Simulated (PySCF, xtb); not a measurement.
C4H7ClSi, SMILES [SiH3][C@@H]1C=C(Cl)C1.

Harmonic wavenumbers (cm⁻¹) from GFN2-xTB (xtb) at its own minimum, in rising order: 85, 107, 193, 291, 311, 399, 458, 545, 553, 672, 772, 781, 782, 791, 901, 945, 997, 1002, 1041, 1136, 1151, 1177, 1215, 1233, 1452, 1654, 2263, 2274, 2284, 2946, 2992, 3005, 3143.

Task: What does B3LYP-D3(BJ)/def2-SVP (PySCF 2.14.0) give at its own minimum? (Estimate from the structure and the level; the computed values follow.)

Result: 86, 138, 195, 295, 320, 408, 468, 579, 643, 705, 855, 905, 913, 929, 947, 951, 959, 986, 1073, 1142, 1161, 1181, 1220, 1265, 1448, 1660, 2213, 2218, 2223, 3035, 3049, 3109, 3221. Paired by order, the mean absolute difference is 42 cm⁻¹ and the zero-point energies are 56.5 and 57.9 kcal/mol.
